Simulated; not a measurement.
Values are calculated unless marked as measured or tabulated.
Problem. The table gives one normalised radial function P(r) = r R(r) (large component) of Sg3+ in [Rn] 5f14 6d1 7p2 (r in bohr). Code: a radial shooting solver on a logarithmic mesh with Libxc functionals. Model: Dirac Kohn-Sham, BLYP, spin-unpolarised, spherical densities, point nucleus; open shells fill j = l - 1/2 first.

r,P
0.00105,0.0000
0.001232,0.0000
0.001446,0.0000
0.001683,0.0000
0.001975,0.0001
0.002318,0.0001
0.00272,0.0002
0.003192,0.0003
0.003745,0.0004
0.00436,0.0006
0.005117,0.0010
0.006005,0.0015
0.007047,0.0023
0.008269,0.0035
0.009627,0.0053
0.0113,0.0079
0.01326,0.0117
0.01556,0.0172
0.01826,0.0249
0.02125,0.0349
0.02494,0.0489
0.02927,0.0669
0.03435,0.0890
0.04031,0.1146
0.04693,0.1405
0.05507,0.1658
0.06462,0.1836
0.07583,0.1864
0.08899,0.1661
0.1044,0.1167
0.1216,0.0420
0.1427,-0.0578
0.1674,-0.1599
0.1965,-0.2355
0.2306,-0.2536
0.2684,-0.1988
0.315,-0.0668
0.3696,0.1111
0.4338,0.2798
0.5091,0.3774
0.5926,0.3631
0.6954,0.2268
0.8161,-0.0043
0.9577,-0.2757
1.124,-0.5284
1.308,-0.7076
1.535,-0.8053
1.802,-0.8048
2.114,-0.7203
2.481,-0.5798
2.912,-0.4176
3.39,-0.2726
3.978,-0.1518
4.668,-0.0720
5.478,-0.0282
6.429,-0.0088
7.484,-0.0023
8.783,-0.0004
10.31,-0.0001

Which n and l does it have? It may be an empty orbital.

Solution. n = 6, l = 2: the number of nodes gives n - l - 1 = 3, the rise at small r points to l (this Dirac orbital starts as r^gamma with gamma = sqrt((l + 1)^2 - (Z/c)^2) = 2.90; the j = 5/2 orbital of l + 1 starts with the same power, but with a smaller coefficient, and then steepens), and the extent must fit the shell. The curve is that of 6d5/2; the two j differ most near the nucleus, where j = l - 1/2 has the larger amplitude, and in heavy atoms j = l - 1/2 is also the more compact. 6d5/2 (empty): eigenvalue -32.311 eV, 3 radial nodes at r = 0.130, 0.335, 0.814 bohr, <r> = 1.95 bohr, 90 % of the charge inside 2.87 bohr.

Run time: the calculation behind this took 0.26 s of wall time on one thread (processor not recorded).
